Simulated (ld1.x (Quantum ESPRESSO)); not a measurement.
# Pseudopotential generation for Po (Z = 84): TM, LDA (PZ), scalar-relativistic.

polonium (Po), norm-conserving Troullier–Martins (Kleinman–Bylander form), made with ld1.x (Quantum ESPRESSO) 7.5 (LDA (PZ), scalar-relativistic). Core [Xe] 4f14, reference 5d10 6s2 6p1 (charge +3). Waves: 6s (bound): rc 1.70 bohr; 5d (bound): rc 1.55 bohr; 5f channel at 0.45 Ry: rc 1.85 bohr; 6p (bound): rc 2.10 bohr. Local part: the p channel. Core correction: none.

All-electron outer shells of the reference configuration (LDA (PZ), scalar-relativistic, ld1.x):

| shell | level (eV) | outermost node (bohr) | outermost maximum (bohr) |
| --- | --- | --- | --- |
| 5p | -135.47 | 0.47 | 0.83 |
| 5d | -62.27 | 0.50 | 0.99 |
| 6s | -44.09 | 0.95 | 1.74 |
| 6p | -30.38 | 1.10 | 2.10 |

Task: Estimate the cutoffs (Ry, on a coarse ladder) from which the occupation-weighted sum of valence levels, in a spherical-Bessel basis at the reference potential, stays within 10 and 1 mRy of its value at 400 Ry.

Result: 60 Ry and 100 Ry.

Task: What does a ghost test show?

Result: No extra level below or beside the all-electron valence levels (s, d, f, p tested).

Task: Tests: 5d10 6s2 6p4; 5d10 6s2 6p3; 5d10 6s2 6p2; 5d9 6s2 6p4; 5d10 6s1 6p5; 5d10 6s1 6p4; 5d9 6s2 6p5. Which has the largest error in its energy relative to the reference configuration, and how large is it?

Result: 5d9 6s2 6p5, with -391 meV (all-electron minus pseudo) on -23.31 eV.

Time and hardware: the calculation behind this took 3.3 s on one thread (processor not recorded).
